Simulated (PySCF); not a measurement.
**Finite-field polarisability of O⁻ (oxygen, charge -1)**

[He] 2s2 2p5, 2P determinant. All numbers are calculated (PySCF 2.14, the spin-free X2C one-electron Hamiltonian (Gaussian nucleus), in aug-cc-pCVTZ-DK). Frozen: 1s2. Energy changes in a uniform field (μhartree):

| axis | F (au) | HF | MP2 | CCSD | CCSD(T) |
| --- | --- | --- | --- | --- | --- |
| x | 0.0049 | -100.345 | -118.003 | -115.592 | -119.125 |
| x | 0.0098 | -401.557 | -472.336 | -462.694 | -476.867 |
| y | 0.0038 | -99.906 | -120.631 | -119.430 | -125.916 |
| y | 0.0076 | -400.274 | -482.685 | -478.295 | -504.202 |

By symmetry the remaining axis equals y.

Derive α along x at CCSD(T) from the two fields.

With ΔE = −αF²/2 − γF⁴/24, α = −(16 ΔE(F) − ΔE(2F))/(6F²) = 9.920 bohr³.

And the mean polarisability at each level?

The components xx, yy, zz at CCSD(T) are 9.920, 17.43, 17.43, the third axis being equal by symmetry to one of the two computed. Means: HF 12.01, MP2 14.41, CCSD 14.23, CCSD(T) 14.93 bohr³.

The polarisability of an anion needs two sets of diffuse s and p functions; this basis lacks them, so these values show the method and not the converged property.
